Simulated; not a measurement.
Consider the alkene loss: `B/N=C\OCC` → `BN=CO` + `C=C`.

Gas-phase electronic energies from the program, PBE0-D4/def2-TZVP geometries. CCSD(T)/CBS adds triple-zeta CCSD(T) − MP2 to the extrapolated MP2 energy (def2 sets, frozen cores). This one scheme is used for every species. Functionals use def2-TZVPP. B3LYP here is the variant with VWN-RPA as its local correlation; programs differ in this. Each species was taken in one conformer, which may not be the lowest.

```csv
level,ΔE (kJ/mol),difference from CCSD(T)/CBS
PBE0-D4,79.7,18.0
ωB97M-V,67.3,5.6
B2PLYP,57.7,-4.0
B3LYP,50.7,-11.0
SCS-MP2/def2-TZVPP,62.2,0.5
CCSD/def2-TZVPP,61.8,0.1
HF/def2-QZVPP,45.6,-16.1
HF/CBS(def2),45.6,-16.1
MP2/CBS(def2),67.4,5.7
CCSD/CBS(def2),60.9,-0.8
CCSD(T)/CBS,61.7,0
```

Largest T1 diagnostic among the species: 0.015.

From PBE to PBE0 (25 % exact exchange), in def2-TZVPP and without D4, ΔE moves by +8.2 kJ/mol. The D4 term adds +10.9 kJ/mol with B3LYP and +6.2 kJ/mol with PBE0; it sums over pairs of atoms, weighted by their polarisabilities, and B3LYP, whose exchange is more repulsive, gets the larger term. In def2-TZVPP, CCSD(T) changes the Hartree–Fock value by +16.8 kJ/mol (the triples alone add +0.8 kJ/mol) and MP2 changes it by +22.6 kJ/mol.

CCSD(T)/CBS has its own doubt, a few kJ/mol and more with outer-core shells, so smaller differences from it don't rank the levels.

Wall times of runs on species here (6 to 14 atoms): PBE0-D4/def2-TZVPP single point (3 runs), 0.5 to 3.5 s each; CCSD(T)/def2-TZVPP single point (3 runs), 2.7 s to 9.7 min each. They ran on 2 to 4 threads of various AMD EPYC, Arm Neoverse and Intel Xeon processors. The hosts were shared with other jobs. The program was a development build.
